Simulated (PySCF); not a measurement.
## Electronic structure of Rn (radon, neutral) at the BP86 level

Configuration: [Xe] 4f14 5d10 6s1 6p6 7s1, high-spin 3S determinant (an excited configuration). Computed with PySCF 2.14 in aug-cc-pwCVTZ-DK3, with scalar relativity by spin-free X2C-1e.

| Item | Value |
| --- | --- |
| Total energy | -23561.76 hartree |
| One-electron energy | -32112.66 hartree |
| Hartree (Coulomb) energy | 8984.18 hartree |
| Exchange-correlation energy | -433.28 hartree |
| ⟨S²⟩ | 2.0002 |
| ⟨L²⟩ | 0.000 |
| Sum of ⟨r⟩ | 54.28 bohr |
| Sum of ⟨r²⟩ | 93.34 bohr² |
| Langevin diamagnetic susceptibility | -73.9 ×10⁻⁶ cm³/mol |

```csv
shell,electrons,mean orbital energy (eV),"rms radius, mean of both spins (bohr)"
1s α,1,-98142.0,0.0169
1s β,1,-98141.9,0.0169
2s α,1,-17876.0,0.0683
2s β,1,-17876.0,0.0683
2p α,3,-15261.7,0.0635
2p β,3,-15261.6,0.0635
3s α,1,-4390.9,0.174
3s β,1,-4390.9,0.174
3p α,3,-3646.9,0.178
3p β,3,-3646.9,0.178
3d α,5,-2890.1,0.163
3d β,5,-2890.0,0.163
4s α,1,-1051.1,0.379
4s β,1,-1051.0,0.379
4p α,3,-805.58,0.406
4p β,3,-805.52,0.406
4d α,5,-523.71,0.428
4d β,5,-523.65,0.428
4f α,7,-222.26,0.443
4f β,7,-222.19,0.443
5s α,1,-206.15,0.814
5s β,1,-206.03,0.814
5p α,3,-133.96,0.920
5p β,3,-133.82,0.920
5d α,5,-51.573,1.15
5d β,5,-51.259,1.15
6s α,1,-26.440,1.94
6p α,3,-11.598,2.50
6p β,3,-10.947,2.50
7s α,1,-2.115,5.10
```

Spin-orbit coupling, which splits the p, d and f shells strongly at this Z, is absent. The outer electron is Rydberg-like, and this basis confines it to a smaller radius and binds it less than a complete one would.

Densities and radii are taken from the X2C orbitals without a picture-change correction, which distorts them close to the nucleus.
